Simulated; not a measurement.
Co(CCH)(CO)4 (C6HCoO4), 12 atoms. Hardware: 2 threads of AMD EPYC 7R13 on a shared host and a share (18 GiB) of an NVIDIA H100 80GB HBM3.

Correlated methods freeze 15 core orbitals; core or outer-core shells of Co are correlated, in sets that lack core-valence functions.

Question: How many basis functions does each of these runs have, and roughly what does it cost? LC-ωPBE/def2-TZVP, charge -1 doublet at the geometry of the charge 0 singlet, energy, from earlier orbitals; LC-ωPBE/def2-TZVP, charge 1 doublet at the geometry of the charge 0 singlet, energy, from earlier orbitals; PBE0-D4/def2-TZVP, charge -1 doublet, energy, from earlier orbitals; ωB97X-V/def2-TZVP, charge 1 doublet at the geometry of the charge 0 singlet, energy, from earlier orbitals; PBE-D4/def2-SVP, charge -1 doublet, relaxation, 23 steps; CCSD(T)/def2-TZVPP, charge 0 singlet, energy, from earlier orbitals; PBE0-D4/def2-TZVP, charge 1 doublet at the geometry of the charge 0 singlet, energy; LC-ωPBE/def2-TZVP, charge 0 triplet, energy, from earlier orbitals; PBE0-D4/def2-TZVP, charge 0 singlet, energy and forces, from earlier orbitals; PBE-D4/def2-TZVP, charge 0 triplet, energy, from earlier orbitals; PBE0-D4/def2-TZVP, charge 0 triplet, energy, from earlier orbitals; ωB97X-V/def2-TZVP, charge 0 singlet, energy, from earlier orbitals.

Answer: Other jobs shared the machine, so times can vary by a factor of up to 3.

```tsv
run	functions	fitting or Cholesky vectors	wall time	peak host memory (GiB)
PBE0-D4/def2-TZVP, charge -1 doublet, energy, from earlier orbitals	361	2263	3.2 s	0.96
LC-ωPBE/def2-TZVP, charge 0 triplet, energy, from earlier orbitals	361	2182	4.3 s	1
PBE-D4/def2-TZVP, charge 0 triplet, energy, from earlier orbitals	361	2182	4.3 s	0.97
PBE0-D4/def2-TZVP, charge 0 singlet, energy and forces, from earlier orbitals	361	2263	4.6 s	1.1
LC-ωPBE/def2-TZVP, charge -1 doublet at the geometry of the charge 0 singlet, energy, from earlier orbitals	361	2182	5.5 s	1.1
ωB97X-V/def2-TZVP, charge 0 singlet, energy, from earlier orbitals	361	2248	6 s	1
LC-ωPBE/def2-TZVP, charge 1 doublet at the geometry of the charge 0 singlet, energy, from earlier orbitals	361	2182	7 s	1.1
PBE0-D4/def2-TZVP, charge 0 triplet, energy, from earlier orbitals	361	2263	8 s	0.97
PBE0-D4/def2-TZVP, charge 1 doublet at the geometry of the charge 0 singlet, energy	361	2263	9.6 s	1
ωB97X-V/def2-TZVP, charge 1 doublet at the geometry of the charge 0 singlet, energy, from earlier orbitals	361	2248	17 s	1.2
PBE-D4/def2-SVP, charge -1 doublet, relaxation, 23 steps	176	1964	32 s	0.88
CCSD(T)/def2-TZVPP, charge 0 singlet, energy, from earlier orbitals	388	2546	64 s	3.2
```
